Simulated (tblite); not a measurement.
Parent: `[CH3:1][SiH2:2][C@@H:3]([F:4])[Cl:5]` with C1–Si2–C3–F4 -59°, C2H6ClFSi.

Computed geometry: GFN2-xTB, gas phase. One conformer each, not checked by frequencies here.

| coordinate of the parent | value |
| --- | --- |
| C1–Si2 | 1.890 Å |
| Si2–C3 | 1.937 Å |
| C3–F4 | 1.367 Å |
| C3–Cl5 | 1.785 Å |
| C1–Si2–C3 | 106.9° |
| Si2–C3–F4 | 110.7° |
| Si2–C3–Cl5 | 109.7° |
| F4–C3–Cl5 | 108.0° |

Task: How does the shared frame change in `[CH2:1]=[CH:2][CH2:3][CH2:4][SiH2:5][C@@H:6]([F:7])[Cl:8]` with C1–C2–C3–C4 -117°, C2–C3–C4–Si5 63°, C3–C4–Si5–C6 59°, C4–Si5–C6–F7 -69°, C5H10ClFSi? Atoms pair as C1 = C4, Si2 = Si5, C3 = C6, F4 = F7, Cl5 = Cl8 (parent first).

Result: 
```
    parent    relative  value in the relative  change
    C1–Si2      C4–Si5                1.899 Å  +0.009
    Si2–C3      Si5–C6                1.938 Å  +0.001
     C3–F4       C6–F7                1.365 Å  -0.002
    C3–Cl5      C6–Cl8                1.786 Å  +0.001
 C1–Si2–C3   C4–Si5–C6                 108.7°    +1.8
 Si2–C3–F4   Si5–C6–F7                 111.7°    +1.0
Si2–C3–Cl5  Si5–C6–Cl8                 109.6°    -0.1
 F4–C3–Cl5   F7–C6–Cl8                 108.0°     0.0
```

Of the parent's bonds, C1–Si2 changes most (+0.009 Å). Bonds of the relative outside the shared frame: C1=C2 1.320, C2–C3 1.494, C3–C4 1.536 Å. Point group C1 → C1.

Task: How does the shared frame change in `[F:1][CH2:2][CH2:3][SiH2:4][C@@H:5]([F:6])[Cl:7]` with F1–C2–C3–Si4 -51°, C2–C3–Si4–C5 -177°, C3–Si4–C5–F6 180°, C3H7ClF2Si? Atoms pair as C1 = C3, Si2 = Si4, C3 = C5, F4 = F6, Cl5 = Cl7 (parent first).

Result: 
```
    parent    relative  value in the relative  change
    C1–Si2      C3–Si4                1.905 Å  +0.015
    Si2–C3      Si4–C5                1.933 Å  -0.004
     C3–F4       C5–F6                1.365 Å  -0.002
    C3–Cl5      C5–Cl7                1.785 Å   0.000
 C1–Si2–C3   C3–Si4–C5                 106.6°    -0.3
 Si2–C3–F4   Si4–C5–F6                 110.1°    -0.6
Si2–C3–Cl5  Si4–C5–Cl7                 108.8°    -0.9
 F4–C3–Cl5   F6–C5–Cl7                 108.0°     0.0
```

Of the parent's bonds, C1–Si2 changes most (+0.015 Å). Bonds of the relative outside the shared frame: F1–C2 1.375, C2–C3 1.518 Å. Point group C1 → C1.

Task: How does the shared frame change in `[CH3:1][CH2:2][CH2:3][SiH2:4][C@@H:5]([F:6])[Cl:7]` with C1–C2–C3–Si4 -179°, C2–C3–Si4–C5 -178°, C3–Si4–C5–F6 180°, C4H10ClFSi? Atoms pair as C1 = C3, Si2 = Si4, C3 = C5, F4 = F6, Cl5 = Cl7 (parent first).

Result: 
```json
{"parent": "C1–Si2", "relative": "C3–Si4", "value in the relative": "1.895 Å", "change": "+0.005"}
{"parent": "Si2–C3", "relative": "Si4–C5", "value in the relative": "1.933 Å", "change": "-0.004"}
{"parent": "C3–F4", "relative": "C5–F6", "value in the relative": "1.366 Å", "change": "-0.001"}
{"parent": "C3–Cl5", "relative": "C5–Cl7", "value in the relative": "1.784 Å", "change": "-0.001"}
{"parent": "C1–Si2–C3", "relative": "C3–Si4–C5", "value in the relative": "107.6°", "change": "+0.7"}
{"parent": "Si2–C3–F4", "relative": "Si4–C5–F6", "value in the relative": "110.3°", "change": "-0.4"}
{"parent": "Si2–C3–Cl5", "relative": "Si4–C5–Cl7", "value in the relative": "109.2°", "change": "-0.5"}
{"parent": "F4–C3–Cl5", "relative": "F6–C5–Cl7", "value in the relative": "107.9°", "change": "-0.1"}
```

Of the parent's bonds, C1–Si2 and Si2–C3 change most and about equally (-0.004 to +0.005 Å). Bonds of the relative outside the shared frame: C1–C2 1.524, C2–C3 1.528 Å. Point group C1 → C1.

Task: How does the shared frame change in `[CH:1]#[C:2][CH2:3][SiH2:4][C@@H:5]([F:6])[Cl:7]` with C2–C3–Si4–C5 62°, C3–Si4–C5–F6 61°, C4H6ClFSi? Atoms pair as C1 = C3, Si2 = Si4, C3 = C5, F4 = F6, Cl5 = Cl7 (parent first).

Result: 
```csv
parent,relative,value in the relative,change
C1–Si2,C3–Si4,1.911 Å,+0.021
Si2–C3,Si4–C5,1.933 Å,-0.004
C3–F4,C5–F6,1.367 Å,0.000
C3–Cl5,C5–Cl7,1.784 Å,-0.001
C1–Si2–C3,C3–Si4–C5,105.6°,-1.3
Si2–C3–F4,Si4–C5–F6,110.6°,-0.1
Si2–C3–Cl5,Si4–C5–Cl7,109.3°,-0.4
F4–C3–Cl5,F6–C5–Cl7,108.0°,0.0
```

Of the parent's bonds, C1–Si2 changes most (+0.021 Å). Bonds of the relative outside the shared frame: C1≡C2 1.197, C2–C3 1.445 Å. Point group C1 → C1.

Task: How does the shared frame change in `[F:1][C:2]([F:3])=[C:4]([F:5])[CH2:6][SiH2:7][C@H:8]([F:9])[Cl:10]` with C2–C4–C6–Si7 111°, C4–C6–Si7–C8 180°, C6–Si7–C8–F9 -60°, C4H5ClF4Si? Atoms pair as C1 = C6, Si2 = Si7, C3 = C8, F4 = F9, Cl5 = Cl10 (parent first).

Result: 
```csv
parent,relative,value in the relative,change
C1–Si2,C6–Si7,1.921 Å,+0.031
Si2–C3,Si7–C8,1.932 Å,-0.005
C3–F4,C8–F9,1.366 Å,-0.001
C3–Cl5,C8–Cl10,1.783 Å,-0.002
C1–Si2–C3,C6–Si7–C8,105.7°,-1.2
Si2–C3–F4,Si7–C8–F9,110.5°,-0.2
Si2–C3–Cl5,Si7–C8–Cl10,107.8°,-1.9
F4–C3–Cl5,F9–C8–Cl10,108.3°,+0.3
```

Of the parent's bonds, C1–Si2 changes most (+0.031 Å). Bonds of the relative outside the shared frame: F1–C2 1.333, C2–F3 1.326, C2=C4 1.327, C4–F5 1.349, C4–C6 1.480 Å. Point group C1 → C1.

Timing: 6 timed runs behind this (GFN2-xTB geometry optimisation; inputs of 11 to 18 atoms) needed 0.33 to 1.6 s of wall time each (median 1.1 s), on one thread of various Arm Neoverse processors. The hosts were shared, so the times are rough.
